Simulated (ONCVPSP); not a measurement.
**copper (Cu) ONCV: all-electron and pseudo phase curves**

ONCVPSP 4.0.1 input, shortened (lines: element, Z, core and valence counts, functional; n l f; lmax; l rc ep ncon nbas qcut; lloc lpopt rc5 dvloc0; l nproj debl; icmod fcfact rcfact), LDA (Perdew-Wang 92), scalar-relativistic:

```
  Cu 29.00    3    3  -001012      upf
    1    0    2.00
    2    0    2.00
    2    1    6.00
    3    0    2.00
    3    1    6.00
    3    2    8.00
    2
    0    0.80    0.00    4    7    7.00
    1    0.95    0.00    4    8   12.50
    2    0.85    0.00    4    8   22.10
    4    5    0.60    2.00
    0    2    0.50
    1    2    4.00
    2    2    1.30
    3    4.50    1.70
```

In the s channel the program set the typed energies aside and used -5.886, 0.250 Ha. In the p channel the program set the typed energies aside and used -4.327, 0.250 Ha. In the d channel the program set the typed energies aside and used -1.810, 0.250 Ha.

The phase is arctan(r·R′/R) of the radial function R(r), unwrapped; energies in Ha, scanned from -7 to 5 Ha. A pole is an energy at which the radial function vanishes at the test radius. The pseudo phase is shifted by a multiple of π to meet the all-electron one at the reference energy, and phase errors are pseudo minus all-electron; the curves can meet again beyond the range given. Levels narrower than the energy grid can be missing from the lists of poles.

```
channel  radius (bohr)  reference energy (Ha)  poles, all-electron  poles, pseudo  unbroken range about the reference energy with phases within 0.05 rad  phase error 1 Ha above the reference energy (rad)
      s           0.81                  -5.89                 0.25           0.25                                                        the whole range                                             -0.000
      p           0.96                  -4.33                -1.58          -1.58                                                        the whole range                                             -0.000
      d           0.86                  -1.81                 1.78           1.78                                                        the whole range                                             -0.000
```

Phases in the p channel:

```json
{"E (Ha)": "-6.96", "all-electron": "0.323", "pseudo": "0.323"}
{"E (Ha)": "-6.64", "all-electron": "0.115", "pseudo": "0.115"}
{"E (Ha)": "-6.32", "all-electron": "-0.125", "pseudo": "-0.125"}
{"E (Ha)": "-6.00", "all-electron": "-0.374", "pseudo": "-0.374"}
{"E (Ha)": "-5.68", "all-electron": "-0.605", "pseudo": "-0.605"}
{"E (Ha)": "-5.36", "all-electron": "-0.801", "pseudo": "-0.801"}
{"E (Ha)": "-5.04", "all-electron": "-0.958", "pseudo": "-0.958"}
{"E (Ha)": "-4.72", "all-electron": "-1.081", "pseudo": "-1.081"}
{"E (Ha)": "-4.40", "all-electron": "-1.179", "pseudo": "-1.179"}
{"E (Ha)": "-4.08", "all-electron": "-1.258", "pseudo": "-1.258"}
{"E (Ha)": "-3.76", "all-electron": "-1.322", "pseudo": "-1.322"}
{"E (Ha)": "-3.44", "all-electron": "-1.375", "pseudo": "-1.375"}
{"E (Ha)": "-3.12", "all-electron": "-1.420", "pseudo": "-1.420"}
{"E (Ha)": "-2.80", "all-electron": "-1.459", "pseudo": "-1.459"}
{"E (Ha)": "-2.48", "all-electron": "-1.493", "pseudo": "-1.493"}
{"E (Ha)": "-2.16", "all-electron": "-1.523", "pseudo": "-1.523"}
{"E (Ha)": "-1.84", "all-electron": "-1.550", "pseudo": "-1.550"}
{"E (Ha)": "-1.52", "all-electron": "-1.575", "pseudo": "-1.575"}
{"E (Ha)": "-1.20", "all-electron": "-1.599", "pseudo": "-1.599"}
{"E (Ha)": "-0.88", "all-electron": "-1.620", "pseudo": "-1.620"}
{"E (Ha)": "-0.56", "all-electron": "-1.641", "pseudo": "-1.641"}
{"E (Ha)": "-0.24", "all-electron": "-1.661", "pseudo": "-1.661"}
{"E (Ha)": "0.08", "all-electron": "-1.681", "pseudo": "-1.681"}
{"E (Ha)": "0.40", "all-electron": "-1.700", "pseudo": "-1.700"}
{"E (Ha)": "0.72", "all-electron": "-1.720", "pseudo": "-1.720"}
{"E (Ha)": "1.04", "all-electron": "-1.740", "pseudo": "-1.740"}
{"E (Ha)": "1.36", "all-electron": "-1.760", "pseudo": "-1.760"}
{"E (Ha)": "1.68", "all-electron": "-1.780", "pseudo": "-1.780"}
{"E (Ha)": "2.00", "all-electron": "-1.802", "pseudo": "-1.802"}
{"E (Ha)": "2.32", "all-electron": "-1.825", "pseudo": "-1.825"}
{"E (Ha)": "2.64", "all-electron": "-1.850", "pseudo": "-1.850"}
{"E (Ha)": "2.96", "all-electron": "-1.877", "pseudo": "-1.877"}
{"E (Ha)": "3.28", "all-electron": "-1.906", "pseudo": "-1.906"}
{"E (Ha)": "3.60", "all-electron": "-1.938", "pseudo": "-1.938"}
{"E (Ha)": "3.92", "all-electron": "-1.974", "pseudo": "-1.974"}
{"E (Ha)": "4.24", "all-electron": "-2.015", "pseudo": "-2.015"}
{"E (Ha)": "4.56", "all-electron": "-2.062", "pseudo": "-2.062"}
{"E (Ha)": "4.88", "all-electron": "-2.116", "pseudo": "-2.117"}
```

The ONCVPSP run behind this took 7 s on one thread (processor not recorded).
